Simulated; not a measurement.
Consider the substitution at a C–Ge bond: `C=[C](S)[GeH3]` + NH₃ → `C=C(N)S` + GeH₄.

Calculated with an electronic-structure code (gas phase, PBE0-D4/def2-TZVP geometries, no zero-point term in ΔE). CCSD(T)/CBS adds triple-zeta CCSD(T) − MP2 to the extrapolated MP2 energy (def2 sets, frozen cores). This one scheme is used for every species. Functionals use def2-TZVPP. B3LYP here is the variant with VWN-RPA as its local correlation; programs differ in this. For Ge outer-core shells are correlated without core-valence functions, which leaves a few kJ/mol of doubt a bond. Scalar relativity is left out up to krypton. Each species was taken in one conformer, which may not be the lowest.

`C=[C](S)[GeH3]`:

Cartesian coordinates in Å:
```
C 0.294 -0.882 -1.409
C 0.442 -0.021 -0.404
S 1.902 0.949 -0.278
Ge -0.876 0.109 1.024
H 1.027 -0.977 -2.206
H -0.573 -1.530 -1.462
H 1.423 1.889 0.552
H -0.268 -0.397 2.341
H -2.105 -0.727 0.641
H -1.267 1.587 1.201
```

NH₃:

Z-matrix (Å, degrees):
```
N
H 1 1.013
H 1 1.013 2 107.1
H 1 1.013 2 107.1 3 -114.5
```

`C=C(N)S`:

Z-matrix (Å, degrees):
```
C
C 1 1.335
H 1 1.084 2 120.3
H 1 1.080 2 121.7 3 178.1
N 2 1.384 1 125.4 3 -8.3
S 2 1.770 1 124.1 3 176.6
H 5 1.008 2 115.2 1 139.0
H 5 1.008 2 114.5 1 5.4
H 6 1.340 2 95.9 1 -27.6
```

GeH₄:

```xyz
5

Ge    0.000    0.000    0.000
H    -0.727    0.745    1.127
H     1.460    0.465   -0.061
H    -0.689    0.299   -1.338
H    -0.045   -1.509    0.272
```

Q: Is it downhill or uphill in electronic energy at CCSD(T)/CBS, and by how much? (Best estimate.)

A: the program gave: Uphill: ΔE = +9.8 kcal/mol.

Q: What do these levels give: B3LYP-D4, ωB97X-V, ωB97M-V, PBE, PBE0, B3LYP, SCS-MP2/def2-TZVPP, CCSD/def2-TZVPP, CCSD(T)/def2-TZVPP, MP2/def2-QZVPP, SCS-MP2/def2-QZVPP, CCSD/CBS(def2)? (An estimate is asked.)

A: the program gave: B3LYP-D4 6.3, ωB97X-V 6.1, ωB97M-V 6.7, PBE 4.8, PBE0 5.1, B3LYP 5.1, SCS-MP2/def2-TZVPP 9.3, CCSD/def2-TZVPP 8.8, CCSD(T)/def2-TZVPP 9.2, MP2/def2-QZVPP 10.2, SCS-MP2/def2-QZVPP 9.6, CCSD/CBS(def2) 9.5 kcal/mol.

Largest T1 diagnostic among the species: 0.012.

In def2-TZVPP, CCSD(T) changes the Hartree–Fock value by +3.5 kcal/mol (the triples alone add +0.3 kcal/mol) and MP2 changes it by +4.2 kcal/mol. The D4 term adds +1.2 kcal/mol with B3LYP and +0.7 kcal/mol with PBE0; it sums over pairs of atoms, weighted by their polarisabilities, and B3LYP, whose exchange is more repulsive, gets the larger term.

Wall-clock times of runs on species here (4 to 10 atoms): PBE0-D4/def2-TZVPP single point (4 runs), 0.46 to 3 s each; B3LYP-D4/def2-TZVPP single point (4 runs), 0.83 to 4.5 s each; wB97M-V/def2-TZVPP single point (4 runs), 1.9 to 12 s each; PBE0-D4/def2-TZVP relaxation (4 runs), 2.4 to 32 s each; MP2/def2-QZVPP single point (2 runs), 21 to 22 s each; CCSD(T)/def2-TZVPP single point (4 runs), 1.6 s to 2.1 min each. They ran on 2 to 4 threads of various AMD EPYC and Arm Neoverse processors (where recorded). Some hosts were shared, and the program was a development build.
